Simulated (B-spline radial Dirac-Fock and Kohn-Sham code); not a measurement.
# Electron momentum distribution of Th⁵⁴⁺: Compton profiles

System: the Th⁵⁴⁺ ion, configuration [Ar] 3d10 4s2 4p6.

The run's input, task.json:

```json
{"items": [{
  "Z": 90,
  "q": 54,
  "cfg": [[1, 0, 2], [2, 0, 2], [2, 1, 6], [3, 0, 2], [3, 1, 6], [3, 2, 10], [4, 0, 2], [4, 1, 6]],
  "A": 232,
  "rrms": 5.7848,
  "do": ["scatter"],
  "s": [0.0, 0.04, 0.05, 0.06, 0.07, 0.09, 0.1, 0.13, 0.15, 0.19, 0.22, 0.27, 0.33, 0.4, 0.48, 0.58, 0.7, 0.85, 1.02, 1.24, 1.5, 1.81, 2.19],
  "pz": [0, 0.1, 0.14, 0.2, 0.28, 0.39, 0.54, 0.76, 1.1, 1.5, 2.1, 2.9, 4.1, 5.8, 8.1, 11.0, 16.0, 22.0, 32.0, 44.0, 62.0],
  "hv_scatter": [1000, 8047.8, 10000, 20000, 30000, 100000, 200000, 1000000]
}]}
```

Launch: `python xray_run.py task.json out`

Model: the impulse approximation on Dirac-Fock densities. Program: an atomic code on a B-spline grid. pz is in atomic units of momentum; subshell profiles are per electron, for a selection of subshells; open shells are spread over both j values by their weights.

| pz | J total | J 2p3/2 | J 3s1/2 | J 3p3/2 | J 4p3/2 |
| --- | --- | --- | --- | --- | --- |
| 0 | 1.350 | 0.0156 | 0.0587 | 0.0378 | 0.0686 |
| 0.54 | 1.346 | 0.0156 | 0.0584 | 0.0378 | 0.0686 |
| 0.76 | 1.342 | 0.0156 | 0.0581 | 0.0378 | 0.0685 |
| 1.1 | 1.333 | 0.0156 | 0.0575 | 0.0378 | 0.0685 |
| 1.5 | 1.318 | 0.0156 | 0.0565 | 0.0378 | 0.0682 |
| 2.1 | 1.286 | 0.0156 | 0.0545 | 0.0377 | 0.0672 |
| 2.9 | 1.229 | 0.0156 | 0.0509 | 0.0375 | 0.0641 |
| 4.1 | 1.114 | 0.0156 | 0.0442 | 0.0369 | 0.0551 |
| 5.8 | 0.9296 | 0.0155 | 0.0335 | 0.0348 | 0.0359 |
| 8.1 | 0.7250 | 0.0154 | 0.0202 | 0.0295 | 0.0145 |
| 11 | 0.5712 | 0.0150 | 0.00955 | 0.0202 | 0.00723 |
| 16 | 0.3772 | 0.0137 | 0.00479 | 0.00718 | 0.00557 |
| 22 | 0.2122 | 0.0112 | 0.00443 | 0.00213 | 0.00142 |
| 32 | 0.09461 | 0.00653 | 0.00172 | 0.00168 | 0.000520 |
| 44 | 0.04310 | 0.00288 | 0.000301 | 0.00101 | 0.000363 |
| 62 | 0.01701 | 0.000776 | 0.000149 | 0.000288 | 0.000108 |

J(0) = 1.350. The 4p3/2 subshell gives the largest part, 20 %.

Mean momentum ⟨p⟩ by subshell (a.u.): 1s1/2 107, 2s1/2 38.0, 2p1/2 49.4, 2p3/2 40.3, 3s1/2 19.3, 3p1/2 22.9, 3p3/2 20.3, 3d3/2 24.2, 3d5/2 23.4, 4s1/2 11.8, 4p1/2 13.3, 4p3/2 12.3.

Values without a named source are computed, but for edge energies of neutral atoms, which are taken from tables.
